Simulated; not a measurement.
Reaction (cleavage of the Si–Sb bond): `[CH3][Sb]([NH2])[SiH3]` + `N=CCl` → `[SiH3]/N=C/Cl` + `[CH3][SbH][NH2]`

Gas-phase electronic energies from the program, PBE0-D4/def2-TZVP geometries. CBS: MP2 limit from def2 TZ/QZ plus the TZ coupled-cluster correction, frozen cores. This one scheme is used for every species. DFT in def2-TZVPP. B3LYP here is the variant with VWN-RPA as its local correlation; programs differ in this. def2 core potentials past Kr. For Sb outer-core shells are correlated without core-valence functions, which leaves a few kJ/mol of doubt a bond. One conformer a species, not always the lowest.

`[CH3][Sb]([NH2])[SiH3]`:

Cartesian coordinates in Å:
```
C -1.629 0.896 0.089
Sb -0.590 -0.673 -0.963
N -0.492 -1.892 0.677
Si 1.706 0.479 -0.659
H -1.645 1.802 -0.518
H -2.651 0.563 0.270
H -1.141 1.102 1.041
H 0.151 -1.570 1.390
H -0.225 -2.835 0.424
H 1.919 0.784 0.786
H 1.786 1.754 -1.424
H 2.812 -0.409 -1.112
```

`N=CCl`:

Z-matrix (Å, degrees):
```
C
N 1 1.247
Cl 1 1.729 2 121.0
H 1 1.091 2 128.0 3 180.0
H 2 1.019 1 110.5 3 -180.0
```

`[SiH3]/N=C/Cl`:

Z-matrix (Å, degrees):
```
Si
N 1 1.740
H 1 1.492 2 111.9
H 1 1.482 2 107.7 3 120.7
H 1 1.482 2 107.6 3 -120.7
C 2 1.238 1 125.6 3 -0.1
Cl 6 1.747 2 122.3 1 -180.0
H 6 1.094 2 128.1 1 0.0
```

`[CH3][SbH][NH2]`:

Cartesian coordinates in Å:
```
C 1.247 0.401 -0.571
Sb 0.028 0.275 1.194
N -1.187 -1.167 0.421
H 1.885 -0.481 -0.617
H 1.869 1.296 -0.528
H 0.616 0.440 -1.459
H -0.897 1.663 0.749
H -1.793 -0.839 -0.321
H -1.769 -1.590 1.132
```

```tsv
level	ΔE (kJ/mol)	difference from CCSD(T)/CBS
PBE-D4	-4.8	9.6
r2SCAN-D4	-16.7	-2.3
B3LYP-D4	-19.2	-4.8
ωB97M-V	-20.0	-5.6
B2PLYP	-24.1	-9.7
PBE	-7.7	6.7
r2SCAN	-17.5	-3.1
PBE0	-11.0	3.4
B3LYP	-23.9	-9.5
MP2/def2-TZVPP	-21.4	-7.0
CCSD/def2-TZVPP	-21.0	-6.6
CCSD(T)/def2-TZVPP	-18.7	-4.3
HF/def2-QZVPP	-38.7	-24.3
SCS-MP2/def2-QZVPP	-23.7	-9.3
HF/CBS(def2)	-38.8	-24.4
CCSD/CBS(def2)	-16.7	-2.3
CCSD(T)/CBS	-14.4	0
```

Largest T1 diagnostic among the species: 0.013.

From PBE to PBE0 (25 % exact exchange), in def2-TZVPP and without D4, ΔE moves by −3.2 kJ/mol. The D4 term adds +4.7 kJ/mol with B3LYP and +2.8 kJ/mol with PBE0; it sums over pairs of atoms, weighted by their polarisabilities, and B3LYP, whose exchange is more repulsive, gets the larger term. In def2-TZVPP, CCSD(T) changes the Hartree–Fock value by +18.9 kJ/mol (the triples alone add +2.3 kJ/mol) and MP2 changes it by +16.2 kJ/mol.

CCSD(T)/CBS has its own doubt, a few kJ/mol and more with outer-core shells, so smaller differences from it don't rank the levels.

Wall times of runs on species here (5 to 12 atoms): PBE-D4/def2-TZVPP single point (4 runs), 1.1 to 3 s each on 2 to 4 threads; B3LYP-D4/def2-TZVPP single point (4 runs), 1.6 to 6 s each on 2 to 4 threads; B97M-V/def2-TZVPP single point (3 runs), 4.2 to 12 s each on 2 threads; wB97M-V/def2-TZVPP single point (4 runs), 4.7 to 14 s each on 2 to 4 threads; PBE0-D4/def2-TZVP relaxation (4 runs), 9.5 to 44 s each on 2 to 4 threads; PBE0-D4/def2-TZVP vibrational analysis (3 runs), 28 s to 2.1 min each on 2 threads. They ran on Arm Neoverse V1 or Arm Neoverse V2. The hosts were shared with other jobs. The program was a development build.
